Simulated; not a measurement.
Consider the formal exchange of groups at the Si–C bond: `C[SiH]1CCO1` + `C=C=C(C)S` → `S[SiH]1CCO1` + `C=C=C(C)C`.

Gas-phase electronic energies from the program, PBE0-D4/def2-TZVP geometries. CBS: MP2 limit from def2 TZ/QZ plus the TZ coupled-cluster correction, frozen cores. DFT in def2-TZVPP. One conformer a species, not always the lowest.

```
      species  PBE energy (Eh)
`C[SiH]1CCO1`       -483.56486
  `C=C=C(C)S`       -553.85441
`S[SiH]1CCO1`       -842.35648
  `C=C=C(C)C`       -195.09010
```

Question: Work out ΔE.

Answer: ΔE = (-842.35648) + (-195.09010) − (-483.56486) − (-553.85441) = -0.02731 Eh = -71.7 kJ/mol. CCSD(T)/CBS gives -75.4 kJ/mol.

Largest T1 diagnostic among the species: 0.012.

From PBE to PBE0 (25 % exact exchange), in def2-TZVPP and without D4, ΔE moves by −3.2 kJ/mol. In def2-TZVPP, CCSD(T) changes the Hartree–Fock value by +6.3 kJ/mol (the triples alone add +1.3 kJ/mol) and MP2 changes it by +7.1 kJ/mol.

Wall times of runs on species here (11 to 13 atoms): PBE0-D4/def2-TZVPP single point (4 runs), 2.2 to 3.4 s each; PBE0-D4/def2-TZVP vibrational analysis, 2.8 min. They ran on 4 threads of various Arm Neoverse and Intel Xeon processors. The hosts were shared with other jobs. The program was a development build.
